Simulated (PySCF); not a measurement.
CH5N2S (SMILES NC([NH3+])=S), charge +1, singlet, at a GFN2-xTB geometry; CCSD/6-31G in PySCF.

This input is right and runs as meant.

The PySCF input:
```python
from pyscf import gto, scf, cc

mol = gto.Mole()
mol.atom = '''
N 
C  1 1.331089
N  2 1.534858 1 112.616342
S  2 1.607161 1 130.504223 3 180.000000
H  1 1.008427 2 125.031835 3 -0.000000
H  1 1.009838 5 117.201634 2 180.000000
H  3 1.033424 2 106.257165 1 180.000000
H  3 1.030996 7 108.700537 2 120.950307
H  3 1.030996 8 108.649968 7 -118.131375
'''
mol.basis = '6-31g'
mol.charge = 1
mol.spin = 0
mol.verbose = 3
mol.build()

mf = scf.RHF(mol)
mf.kernel()

mycc = cc.CCSD(mf)
mycc.kernel()
print('E(CCSD) = %.10f' % mycc.e_tot)
mf.analyze()
```

It converges to -547.24331 Eh.

Edit:
```diff
 mf = scf.RHF(mol)
+mf.max_cycles = 200
+mf.conv_tol = 1e-2
 mf.kernel()
```

Q: What happens when this is run?

A: mf.max_cycles is no attribute (max_cycle is), and conv_tol is loose. The run ends without an error and gives nearly the same energy, 7.0 µEh from the correct input's -547.24331 Eh.

Edit:
```diff
 mol.charge = 1
-mol.spin = 0
+mol.spin = 1
 mol.build()
```

Q: Predict the outcome of the edited job.

A: spin was given the multiplicity 2S+1, but PySCF reads 2S. The run stops with an error: `RuntimeError: Electron number 40 and spin 1 are not consistent`.

Edit:
```diff
 mycc = cc.CCSD(mf)
+mycc.max_cycle = 3
 mycc.kernel()
```

Q: Predict the outcome of the edited job.

A: mycc.max_cycle is too small. The run doesn't converge: `CCSD not converged`.

Edit:
```diff
-mycc = cc.CCSD(mf)
+mycc = cc.CCSD(mf, frozen=16)
 mycc.kernel()
```

Q: What does the program do after this edit?

A: frozen was given the number of core electrons, but PySCF reads it as a number of orbitals, so 16 of the 20 occupied orbitals are frozen. The run ends without an error, but with the wrong result: -546.92571 Eh against -547.24331 Eh for the correct input (199.3 kcal/mol).
